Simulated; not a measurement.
The cluster Si₃C₅, relaxed as a singlet with RKS PBE-D4/def2-SVP, starting from the GFN1-xTB geometry. Force threshold 0.02 eV/Å.

Another isomer (singlet) lies 0.39 eV lower at PBE0-D4/def2-TZVP; other spin states weren't run for this one.

Start:

```xyz
8

Si    2.084    0.047    1.819
Si   -1.323   -2.220   -1.111
Si   -0.085    2.364   -0.123
C    -0.182   -1.219   -0.138
C    -0.958    0.961   -0.847
C     0.729   -0.510    0.640
C     0.832    0.894    0.706
C    -1.096   -0.318   -0.946
```

**Question.** Estimate the energy that the relaxation releases and the steps that it takes.

**Answer.** 6.0 kJ/mol, in 6 steps; 6.5 s on 4 threads of Arm Neoverse V1 on a shared host. No frequencies were taken in this run, so the end may be a saddle point.

**Question.** Does the start keep its bonding and symmetry?

**Answer.** By distances, no bond broke or formed. The bond that changes most is Si3–C7, from 1.92 to 1.96 Å (atoms count from 1). Point group Cs at the start, Cs at the end, both within 0.05 Å.

**Question.** Predict the relaxed structure.

**Answer.** 
```xyz
8

Si    2.098    0.021    1.827
Si   -1.308   -2.229   -1.097
Si   -0.100    2.370   -0.132
C    -0.199   -1.188   -0.151
C    -0.954    0.961   -0.849
C     0.730   -0.485    0.645
C     0.853    0.885    0.726
C    -1.120   -0.334   -0.969
```
Bond lengths: 6 × C–Si 1.79 to 1.96 Å; 4 × C–C 1.31 to 1.50 Å.
